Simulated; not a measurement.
Reactions of CH₄InNSe, SMILES `N=[C]([SeH])[InH2]`.

Computed with an electronic-structure code on PBE0-D4/def2-TZVP structures; ΔE is electronic, products minus reactants. CCSD(T)/CBS adds triple-zeta CCSD(T) − MP2 to the extrapolated MP2 energy (def2 sets, frozen cores). This one scheme is used for every species. Functionals use def2-TZVPP. Elements past krypton have def2 core potentials. For Br, Ga, In, Se outer-core shells are correlated without core-valence functions, which leaves a few kJ/mol of doubt a bond. Scalar relativity is left out up to krypton. Each species was taken in one conformer, which may not be the lowest. Close contacts that the SMILES don't draw, and that count in the energies: In···N 2.55 Å in `C[C](=N)[InH2]`; In···N 2.54 Å in `N=[C]([InH2])[GaH][F]`.

```tsv
reaction	CCSD/CBS(def2) (kJ/mol)	ωB97M-V (kJ/mol)	PBE-D4 (kJ/mol)	PBE0-D4 (kJ/mol)
`N=[C]([SeH])[InH2]` + `C=N` → `C=[N][InH2]` + `N=C[SeH]`	-5	-4	-1	-3
`N=[C]([SeH])[InH2]` + `BC` → `B[SeH]` + `C[C](=N)[InH2]`	-86	-81	-77	-81
`N=[C]([SeH])[InH2]` + `[F][GaH2]` → `N=[C]([InH2])[GaH][F]` + H₂Se	-6	-1	7	5
`N=[C]([SeH])[InH2]` + `N[SiH]([SiH3])Cl` → `N[SiH]([SiH3])[InH2]` + `N=C(Cl)[SeH]`	136	132	110	117
`N=[C]([SeH])[InH2]` + `[CH3][AlH][Br]` → `[Br][InH2]` + `[CH3][AlH][C](=N)[SeH]`	2	3	0	0
`N=[C]([SeH])[InH2]` + NH₃ → `N=[C](N)[InH2]` + H₂Se	-12	-19	-15	-19
```

**Question.** Give the CCSD(T)/CBS values in the same order. (Estimate.)

**Answer.** Computed: -3, -85, -5, 134, 3, -9 kJ/mol.

Largest T1 diagnostic: 0.016, for `N=[C]([InH2])[GaH][F]`.

Wall times of runs on species here (3 to 12 atoms): PBE-D4/def2-TZVPP single point (18 runs), 0.8 to 4.1 s each; B97M-V/def2-TZVPP single point (17 runs), 1.2 to 18 s each; PBE0-D4/def2-TZVP relaxation (18 runs), 2.4 s to 3.9 min each; PBE0-D4/def2-TZVP vibrational analysis (17 runs), 4.5 s to 3.5 min each. They ran on 2 to 4 threads of various AMD EPYC, Arm Neoverse and Intel Xeon processors (where recorded). Some hosts were shared, and the program was a development build.
